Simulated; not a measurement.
The multiplicity was assumed; other spin states weren't computed. The geometry has D5h symmetry (within 0.05 Å) and had no frequency check at the DFT level, so a distortion to lower symmetry isn't ruled out.

Species: Fe(P5)2 (charge 0, multiplicity 1).

Level of theory: the program with PBE0-D3(BJ)/def2-SVPD // PBE-D3(BJ)/def2-SVP.

Input:
```yaml
crystal:
  periodic: [false, false, false]
  atoms:
    - { symbol: Fe, position_ang: [-0.000001, 0.000001, -0.000006] }
    - { symbol: P, position_ang: [1.070877, 1.476387, 1.617461] }
    - { symbol: P, position_ang: [-1.073242, 1.476472, 1.615841] }
    - { symbol: P, position_ang: [-1.735858, -0.562655, 1.616478] }
    - { symbol: P, position_ang: [-0.001243, -1.822931, 1.61851] }
    - { symbol: P, position_ang: [1.733442, -0.562761, 1.619045] }
    - { symbol: P, position_ang: [1.076167, 1.472508, -1.617546] }
    - { symbol: P, position_ang: [-1.06794, 1.476761, -1.619079] }
    - { symbol: P, position_ang: [-1.734556, -0.561074, -1.618441] }
    - { symbol: P, position_ang: [-0.002399, -1.824703, -1.616558] }
    - { symbol: P, position_ang: [1.734753, -0.567929, -1.615805] }
basis:
  gaussian: { orbitals: def2-svpd }
hamiltonian:
  xc: pbe0
  dispersion: d3bj
output:
  orbitals: { seedname: orb }
  forces: true
scf:
  lower_state_search: light
magnetization:
  spin_polarized: false
```

Output:

```
Functional definition: PBE0
2502 factors; integrals over basis functions are off by at most 7.7e-4 eV
mean field evaluation 1: about -127160.1757 eV, gradient 1.8e2 eV
mean field evaluation 2: about -126618.5689 eV, gradient 4.2e2 eV
mean field evaluation 4: about -127166.6510 eV, gradient 1.6e2 eV
mean field evaluation 8: about -127202.5871 eV, gradient 5.1e1 eV
mean field evaluation 16: about -127206.1880 eV, gradient 3.6e-1 eV
mean field -127206.18817383 eV, -4674.7411919372 hartree, gradient 7.6e-5 eV, S^2 0.000000; 0 other end points of the search recorded, 0 dependent functions left out
reference -127206.18822463 eV, -4674.7411938039 hartree; 88, 88 occupied and 186, 186 virtual orbitals, 2502 factors
Total energy: -127207.48144602 eV, -4674.7887188136 hartree
Atom 0 at    -0.000001     0.000001    -0.000006 Å, force     0.000004     0.000025    -0.000070 eV/Å
Atom 1 at     1.070877     1.476387     1.617461 Å, force    -0.317598    -0.436573     0.019739 eV/Å
Atom 2 at    -1.073242     1.476472     1.615841 Å, force     0.317891    -0.436903     0.020346 eV/Å
Atom 3 at    -1.735858    -0.562655     1.616478 Å, force     0.514023     0.166726     0.020226 eV/Å
Atom 4 at    -0.001243    -1.822931     1.618510 Å, force    -0.000128     0.539793     0.019389 eV/Å
Atom 5 at     1.733442    -0.562761     1.619045 Å, force    -0.514266     0.166997     0.019551 eV/Å
Atom 6 at     1.076167     1.472508    -1.617546 Å, force    -0.318467    -0.436015    -0.019576 eV/Å
Atom 7 at    -1.067940     1.476761    -1.619079 Å, force     0.316896    -0.437505    -0.019417 eV/Å
Atom 8 at    -1.734556    -0.561074    -1.618441 Å, force     0.514462     0.165891    -0.019704 eV/Å
Atom 9 at    -0.002399    -1.824703    -1.616558 Å, force     0.001124     0.539614    -0.019804 eV/Å
Atom 10 at     1.734753    -0.567929    -1.615805 Å, force    -0.513940     0.167950    -0.020680 eV/Å
Dipole moment:     0.000006     0.000007    -0.000004 e Å
```
